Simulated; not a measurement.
Reactions of C₂H₇GaSe (`C[CH2][GaH][SeH]`).

Calculated with an electronic-structure code (gas phase, PBE0-D4/def2-TZVP geometries, no zero-point term in ΔE). CBS: MP2 limit from def2 TZ/QZ plus the TZ coupled-cluster correction, frozen cores. Functionals use def2-TZVPP. Elements past krypton have def2 core potentials. For Ga, Ge, I, Se, Sn outer-core shells are correlated without core-valence functions, which leaves a few kJ/mol of doubt a bond. Scalar relativity is left out up to krypton. One conformer a species, not always the lowest.

```json
{"reaction": "`C[CH2][GaH][SeH]` + `O[SiH](F)I` → `[OH][GaH][SeH]` + `CC[SiH](F)I`", "r2SCAN-D4 (kJ/mol)": "31", "PBE0-D4 (kJ/mol)": "32", "PBE-D4 (kJ/mol)": "29"}
{"reaction": "`C[CH2][GaH][SeH]` + `N[SiH]1C[SiH2]1` → `C[CH2][GaH][NH2]` + `[SeH][SiH]1C[SiH2]1`", "r2SCAN-D4 (kJ/mol)": "45", "PBE0-D4 (kJ/mol)": "45", "PBE-D4 (kJ/mol)": "41"}
{"reaction": "`C[CH2][GaH][SeH]` + `CO[SiH2][SnH3]` → `C[O][GaH][SeH]` + `CC[SiH2][SnH3]`", "r2SCAN-D4 (kJ/mol)": "14", "PBE0-D4 (kJ/mol)": "15", "PBE-D4 (kJ/mol)": "12"}
{"reaction": "`C[CH2][GaH][SeH]` + `C[SiH](F)Cl` → `C[SiH](F)[SeH]` + `C[CH2][GaH][Cl]`", "r2SCAN-D4 (kJ/mol)": "28", "PBE0-D4 (kJ/mol)": "27", "PBE-D4 (kJ/mol)": "27"}
{"reaction": "`C[CH2][GaH][SeH]` + `[Cl][GeH]([Cl])[Cl]` → `C[CH2][GaH][Cl]` + `[Cl][GeH]([Cl])[SeH]`", "r2SCAN-D4 (kJ/mol)": "-3", "PBE0-D4 (kJ/mol)": "-4", "PBE-D4 (kJ/mol)": "-3"}
{"reaction": "`C[CH2][GaH][SeH]` + `CCCO` → `CCCOCC` + `[GaH2][SeH]`", "r2SCAN-D4 (kJ/mol)": "52", "PBE0-D4 (kJ/mol)": "55", "PBE-D4 (kJ/mol)": "55"}
{"reaction": "`C[CH2][GaH][SeH]` + `CC1=NC1` → `[SeH]C1=NC1` + `C[CH2][GaH][CH3]`", "r2SCAN-D4 (kJ/mol)": "145", "PBE0-D4 (kJ/mol)": "148", "PBE-D4 (kJ/mol)": "140"}
{"reaction": "`C[CH2][GaH][SeH]` + `O[SiH](O)CCl` → `Cl[CH2][GaH][SeH]` + `CC[SiH](O)O`", "r2SCAN-D4 (kJ/mol)": "1", "PBE0-D4 (kJ/mol)": "1", "PBE-D4 (kJ/mol)": "1"}
{"reaction": "`C[CH2][GaH][SeH]` + `[CH3][Ga]([CH3])[NH2]` → `[CH3][Ga]([CH3])[SeH]` + `C[CH2][GaH][NH2]`", "r2SCAN-D4 (kJ/mol)": "-1", "PBE0-D4 (kJ/mol)": "0", "PBE-D4 (kJ/mol)": "0"}
{"reaction": "`C[CH2][GaH][SeH]` + `COCF` → `[GaH2][SeH]` + `CCCOCF`", "r2SCAN-D4 (kJ/mol)": "16", "PBE0-D4 (kJ/mol)": "16", "PBE-D4 (kJ/mol)": "18"}
```

(1) Give the CCSD(T)/CBS values in the same order. (Best estimate.)

Largest T1 diagnostic: 0.013, for `CO[SiH2][SnH3]`.

Answers

(1) The program gave: 35, 40, 19, 29, -3, 62, 146, 3, 0, 21 kJ/mol.

Wall times of runs on species here (5 to 18 atoms): PBE-D4/def2-TZVPP single point (28 runs), 1.3 to 4.1 s each on 2 to 4 threads, plus one NVIDIA H100 GPU for 3 of the runs; r2SCAN-D4/def2-TZVPP single point (28 runs), 2.1 to 8 s each on 2 to 4 threads, plus one NVIDIA H100 GPU for 3 of the runs; PBE0-D4/def2-TZVP relaxation (28 runs), 11 s to 2 min each on 2 to 4 threads, plus one NVIDIA H100 GPU for 4 of the runs; PBE0-D4/def2-TZVP vibrational analysis (19 runs), 51 s to 3.7 min each on 2 to 4 threads. They ran on various AMD EPYC, Arm Neoverse and Intel Xeon processors (where recorded). Some hosts and some GPUs were shared, and the program was a development build.
